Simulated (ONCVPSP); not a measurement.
Building the ONCV potential for Zn (Z = 30) (LDA (Perdew-Zunger), scalar-relativistic).

* Element: zinc
* Generator: ONCVPSP 4.0.1
* Type: optimised norm-conserving Vanderbilt (ONCV)
* Functional: LDA (Perdew-Zunger)
* Relativity: scalar-relativistic
* Frozen core: [Ar]
* Valence charge: 12
* Reference configuration: 3d10 4s1.75 4p0.25
* Partial waves: 4s: rc 1.85 bohr, ncon 5, nbas 9, qcut 3.2 1/bohr, 2 projectors, debl 3.5 Ha; 4p: rc 3.20 bohr, ncon 4, nbas 8, qcut 2.9 1/bohr, 2 projectors, debl 1.9 Ha; 3d: rc 0.85 bohr, ncon 3, nbas 8, qcut 15 1/bohr, 2 projectors, debl 0.5 Ha
* Local potential: polynomial inside 0.60 bohr (lpopt 5, dvloc0 -1 Ha)
* Core correction: none

All-electron outer shells of the reference configuration (LDA (Perdew-Zunger), scalar-relativistic, ld1.x):

```tsv
shell	level (eV)	outermost node (bohr)	outermost maximum (bohr)
3s	-129.23	0.28	0.59
3p	-83.86	0.25	0.59
3d	-11.01	–	0.56
4s	-6.62	0.85	2.06
4p	-1.54	0.92	3.00
```

**Question.** Does the generator finish with these settings?

**Answer.** Yes, a potential is produced and its reference levels are reproduced.

**Question.** Estimate the cutoffs (Ha) at which the residual kinetic energy of the hardest occupied pseudo-wave falls to 1 and 0.1 mHa per electron.

**Answer.** 101 Ha and 136 Ha.

**Question.** Does the potential have ghost states?

**Answer.** Ghosts flagged at negative energy: s at -292.4 eV, p at -62.7 eV; GHOST(+) flagged for s at 167.6 eV. A true bound ghost makes a file unfit for plane-wave use.

**Question.** Which valence shell sets the plane-wave cutoff?

**Answer.** 3d: 101 Ha for 1 mHa per electron, against 7 Ha for 4s.

Its largest configuration-test error is -4.5 meV (3d10 4s1 4p0). 2 of 4 tests not solved or not reliable.

Cost: the ONCVPSP run behind this took 3.4 s of wall time on one thread (processor not recorded).
